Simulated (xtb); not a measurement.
xtb input:

```bash
xtb mol.xyz --gfn 2 --sp --chrg 0 --uhf 2
```
mol.xyz:
```
2

Cs    -0.00000000    -0.00000000    -1.22009712
Br     0.00000000     0.00000000     1.91729547
```

Question: What final total energy does it print?

Answer: -4.17299 Eh (GFN2-xTB).
